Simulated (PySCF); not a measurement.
**Telling isomers of C$_{5}$H$_{6}$FNSi apart by NMR**

Averaged over atoms made equivalent by symmetry, fast rotation or ring inversion, no relativistic terms, no solvent, a single conformation. GFN2-xTB geometry; NMR shieldings at PBE0/pcSseg-1/GIAO; PySCF 2.14.0 with density-fitted response routines.

References, each an isolated molecule treated in the same way: 1H (σref 31.72), 13C (σref 186.93) vs TMS. Splittings of carbon signals by F and P are missing where no couplings were computed. Where no couplings were computed, multiplicities follow the n + 1 count of equivalent neighbours, and m marks all less simple cases (inequivalent or close neighbours, rings, F or P nearby). Shifts are as computed. Against solution values, carbons near 30 ppm lie about +3 ppm off and those near 130 ppm about +5 ppm. Of 1211 compounds with measured shifts, 218 miss one by over three times the rms of a fit or turn the order of signals round; such compounds aren't used in these exercises.

(1) Tabulate the signals of `N#C[C@H]1C/C(=C\F)[SiH2]1`, `C=C(/C=C\C#N)[SiH2]F`, `C[C@@H](F)[SiH2]C#CC#N`, `C=C(F)/C=C/[SiH2]C#N`, `C=C(/C=C/C#N)[SiH2]F` and their relative energies.

(2) What is the quickest way to tell C=C(/C=C\C#N)[SiH2]F from C=C(F)/C=C/[SiH2]C#N?

(3) What is the quickest way to tell N#C[C@H]1C/C(=C\F)[SiH2]1 from C=C(/C=C/C#N)[SiH2]F?

(4) What is the quickest way to tell C=C(F)/C=C/[SiH2]C#N from C=C(/C=C/C#N)[SiH2]F?

Results:

(1) 
```tsv
SMILES	carbon types	δC	δH	E rel. (kcal/mol)
N#C[C@H]1C/C(=C\F)[SiH2]1	2×C 2×CH 1×CH2	162.7, 126.4, 115.5, 34.7, 6.8	6.58 (m, 1H), 5.31 (m, 1H), 5.29 (m, 1H), 3.50 (m, 1H), 3.31 (m, 1H), 2.41 (m, 1H)	37.8
C=C(/C=C\C#N)[SiH2]F	2×C 2×CH 1×CH2	163.9, 151.5, 150.1, 124.3, 100.8	6.98 (m, 1H), 6.68 (m, 1H), 6.66 (m, 1H), 5.87 (m, 2H), 5.25 (d, 1H)	0.5
C[C@@H](F)[SiH2]C#CC#N	3×C 1×CH 1×CH3	111.1, 90.3, 90.1, 88.7, 21.9	5.21 (m, 1H), 4.65 (m, 1H), 4.33 (m, 1H), 1.72 (m, 3H)	51.8
C=C(F)/C=C/[SiH2]C#N	2×C 2×CH 1×CH2	172.4, 150.6, 122.7, 122.5, 106.3	7.08 (m, 1H), 6.25 (m, 1H), 5.36 (m, 1H), 5.02 (m, 1H), 4.84 (d, 2H)	29.9
C=C(/C=C/C#N)[SiH2]F	2×C 2×CH 1×CH2	162.0, 150.8, 148.0, 123.1, 109.1	7.28 (m, 1H), 6.48 (m, 1H), 6.22 (m, 1H), 5.71 (d, 1H), 5.39 (m, 2H)	0.0
```

Energies are electronic energies at PBE0/pcSseg-1 on these geometries, without zero-point or thermal terms, each for the one conformer computed, which needn't be the lowest.

(2) Both give the same number of carbon signals, with the same numbers of each carbon type, so the positions decide. The first has a terminal =CH2 carbon at 151.5 ppm, the second a terminal =CH2 carbon at 106.3 ppm. Their most deshielded carbons lie at 163.9 and 172.4 ppm.

(3) Both give the same number of carbon signals, with the same numbers of each carbon type, so the positions decide. The first has an allylic sp3 CH2 at 34.7 ppm, the second a terminal =CH2 carbon at 148.0 ppm. Their most deshielded carbons lie at 162.7 and 162.0 ppm. In the proton spectra the most deshielded non-exchanging signals are 6.58 (m, 1H) and 7.28 (m, 1H).

(4) Both give the same number of carbon signals, with the same numbers of each carbon type, so the positions decide. The first has a terminal =CH2 carbon at 106.3 ppm, the second a terminal =CH2 carbon at 148.0 ppm. Their most deshielded carbons lie at 172.4 and 162.0 ppm.

Time and hardware: 5 timed runs behind this (PBE0/pcSseg-1 NMR shielding; inputs of 14 atoms) took 36 to 56 s of wall time each (median 39 s), on one thread of Arm Neoverse N1. The hosts were shared with other jobs, which can slow a run.
